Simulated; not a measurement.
Gas-phase electronic energies from the program, PBE0-D4/def2-TZVP geometries. CCSD(T)/CBS adds triple-zeta CCSD(T) − MP2 to the extrapolated MP2 energy (def2 sets, frozen cores). DFT in def2-TZVPP. HSE06 is defined as in plane-wave codes. def2 core potentials past Kr. For In outer-core shells are correlated without core-valence functions, which leaves a few kJ/mol of doubt a bond. One conformer a species, not always the lowest.

`[CH3][In]([CH3])[NH2]` + `CC(C)(C)N([SiH3])[SiH3]` → `[CH3][In]([CH3])[C](C)(C)C` + `NN([SiH3])[SiH3]`  (redistribution)

`[CH3][In]([CH3])[NH2]`:

Z-matrix (Å, degrees):
```
C
In 1 2.149
H 1 1.091 2 110.4
H 1 1.092 2 110.4 3 -119.3
H 1 1.090 2 110.4 3 120.4
C 2 2.149 1 131.2 3 58.4
N 2 2.021 1 114.4 3 -121.6
H 6 1.091 2 110.8 1 -48.1
H 6 1.092 2 110.1 1 71.3
H 6 1.090 2 110.3 1 -168.9
H 7 1.006 2 124.6 1 -179.0
H 7 1.007 2 124.5 1 -1.7
```

`CC(C)(C)N([SiH3])[SiH3]`:

Cartesian coordinates in Å:
```
C 1.648 -0.316 -0.690
C 0.429 0.458 -0.193
C 0.838 1.379 0.952
C -0.124 1.323 -1.321
N -0.610 -0.505 0.271
Si -0.551 -1.101 1.898
Si -1.731 -1.164 -0.876
H 1.375 -0.973 -1.518
H 2.064 -0.933 0.110
H 2.428 0.366 -1.037
H 1.585 2.096 0.603
H 1.287 0.825 1.781
H -0.021 1.935 1.333
H -0.396 0.726 -2.196
H 0.635 2.039 -1.645
H -1.005 1.878 -0.994
H -0.933 -0.077 2.909
H -1.501 -2.234 2.001
H 0.812 -1.582 2.262
H -2.736 -0.172 -1.347
H -2.452 -2.279 -0.215
H -1.039 -1.690 -2.088
```

`[CH3][In]([CH3])[C](C)(C)C`:

Cartesian coordinates in Å:
```
C -1.108 -2.704 -0.377
In -0.920 -0.684 0.382
C -2.277 0.110 1.872
C 0.731 0.581 -0.347
C 1.087 0.213 -1.780
C 1.934 0.324 0.554
C 0.348 2.052 -0.270
H -1.967 -3.221 0.053
H -0.205 -3.275 -0.147
H -1.216 -2.688 -1.465
H -2.755 1.018 1.499
H -3.051 -0.611 2.140
H -1.724 0.379 2.775
H 0.260 0.399 -2.473
H 1.941 0.813 -2.131
H 1.368 -0.840 -1.878
H 2.791 0.934 0.230
H 2.260 -0.721 0.526
H 1.736 0.587 1.599
H 1.188 2.686 -0.593
H 0.084 2.357 0.747
H -0.502 2.292 -0.917
```

`NN([SiH3])[SiH3]`:

```xyz
12

N    -1.372   -0.384    0.697
N    -0.130   -0.004    0.093
Si    0.479   -1.000   -1.180
Si    0.477    1.436    0.834
H    -2.106   -0.401   -0.004
H    -1.291   -1.312    1.098
H     1.764   -0.433   -1.660
H    -0.505   -1.067   -2.298
H     0.679   -2.395   -0.692
H     0.721    1.232    2.286
H    -0.475    2.566    0.673
H     1.759    1.763    0.154
```

```json
{"level": "HSE06-D4", "ΔE (kJ/mol)": "169.5", "difference from CCSD(T)/CBS": "-8.9"}
{"level": "CAM-B3LYP-D4", "ΔE (kJ/mol)": "176.4", "difference from CCSD(T)/CBS": "-2.0"}
{"level": "PBE", "ΔE (kJ/mol)": "155.2", "difference from CCSD(T)/CBS": "-23.2"}
{"level": "BLYP", "ΔE (kJ/mol)": "147.8", "difference from CCSD(T)/CBS": "-30.6"}
{"level": "r2SCAN0", "ΔE (kJ/mol)": "177.0", "difference from CCSD(T)/CBS": "-1.4"}
{"level": "HSE06", "ΔE (kJ/mol)": "163.3", "difference from CCSD(T)/CBS": "-15.1"}
{"level": "CAM-B3LYP", "ΔE (kJ/mol)": "169.7", "difference from CCSD(T)/CBS": "-8.7"}
{"level": "HF/def2-SVP", "ΔE (kJ/mol)": "160.2", "difference from CCSD(T)/CBS": "-18.2"}
{"level": "CCSD/def2-SVP", "ΔE (kJ/mol)": "167.0", "difference from CCSD(T)/CBS": "-11.4"}
{"level": "CCSD(T)/def2-SVP", "ΔE (kJ/mol)": "168.3", "difference from CCSD(T)/CBS": "-10.1"}
{"level": "CCSD(T)/CBS", "ΔE (kJ/mol)": "178.4", "difference from CCSD(T)/CBS": "0"}
```

Largest T1 diagnostic among the species: 0.013.

Leaving LDA and LC-ωPBE aside and taking each functional with its dispersion term where it has one, the values, not all of them listed here, spread over 16.5 kJ/mol, from PBE-D4 to r2SCAN0-D4. LDA lies +23.1 kJ/mol from PBE without D4. In def2-TZVPP, CCSD(T) changes the Hartree–Fock value by +6.2 kJ/mol (the triples alone add +1.1 kJ/mol) and MP2 changes it by +11.4 kJ/mol.

CCSD(T)/CBS has its own doubt, a few kJ/mol and more with outer-core shells, so smaller differences from it don't rank the levels.

Wall times of runs on species here (12 to 22 atoms): LC-wPBE/def2-TZVPP single point (4 runs), 1.8 to 4.2 s each on 2 to 4 threads, plus one NVIDIA H100 GPU for 2 of the runs; PBE0-D4/def2-TZVPP single point (4 runs), 1.9 to 5.5 s each on 2 to 4 threads, plus one NVIDIA H100 GPU for 2 of the runs; CCSD(T)/def2-SVP single point (4 runs), 2.5 to 7.5 s each on 2 to 4 threads, plus one NVIDIA H100 GPU for 2 of the runs; r2SCAN0-D4/def2-TZVPP single point (4 runs), 3 to 17 s each on 2 to 4 threads, plus one NVIDIA H100 GPU for 2 of the runs; PBE0-D4/def2-TZVP relaxation (4 runs), 18 to 64 s each on 2 to 4 threads, plus one NVIDIA H100 GPU for 2 of the runs; PBE0-D4/def2-TZVP vibrational analysis (2 runs), 92 s to 2.6 min each on 4 threads. They ran on Arm Neoverse V2 or Intel Xeon Platinum 8581C (where recorded). Some hosts and some GPUs were shared, and the program was a development build.
